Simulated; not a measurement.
Species: Ar2+. Configuration: [Ne] 3s2 3p4 (the NIST ground configuration).

All-electron calculation, Dirac Kohn-Sham, BLYP, spin-unpolarised, spherical densities, finite nucleus; open shells fill j = l - 1/2 first; Fermi nuclear charge, rms radius 3.4274 fm. Program: a radial shooting solver on a logarithmic mesh with Libxc functionals.

Energy parts (hartree):
| part | energy |
|---|---|
| total | -527.81088 |
| kinetic | 531.09191 |
| electron-nucleus | -1243.30586 |
| Hartree | 214.56854 |
| exchange-correlation | -30.16547 |

Orbitals (lengths in bohr, moments of r in powers of bohr):
\begin{tabular}{lrrrrrr}
orbital & occ. & eigenvalue (hartree) & <1/r> & <r^2> & <r^4> & small-component weight \\ \hline
1s1/2 & 2 & -115.8504 & 17.70 & 0.009886 & 0.0002521 & 4.12e-03 \\
2s1/2 & 2 & -12.01079 & 3.560 & 0.2034 & 0.07414 & 6.62e-04 \\
2p1/2 & 2 & -9.61117 & 3.479 & 0.1745 & 0.06449 & 6.41e-04 \\
2p3/2 & 4 & -9.52868 & 3.449 & 0.1766 & 0.06592 & 6.36e-04 \\
3s1/2 & 2 & -1.84994 & 1.048 & 2.033 & 6.670 & 1.24e-04 \\
3p1/2 & 2 & -1.30106 & 0.9310 & 2.517 & 10.90 & 1.02e-04 \\
3p3/2 & 2 & -1.29277 & 0.9256 & 2.540 & 11.09 & 1.01e-04 \\
\end{tabular}

The highest occupied level is 3p3/2 at -35.178 eV. Summed over all electrons, <r^2> = 15.66 bohr^2, which gives a Langevin (diamagnetic) susceptibility term of -12.4 x 10^-6 cm^3/mol.

Time and hardware: the run behind this took 0.1 s of wall time on one thread (processor not recorded).
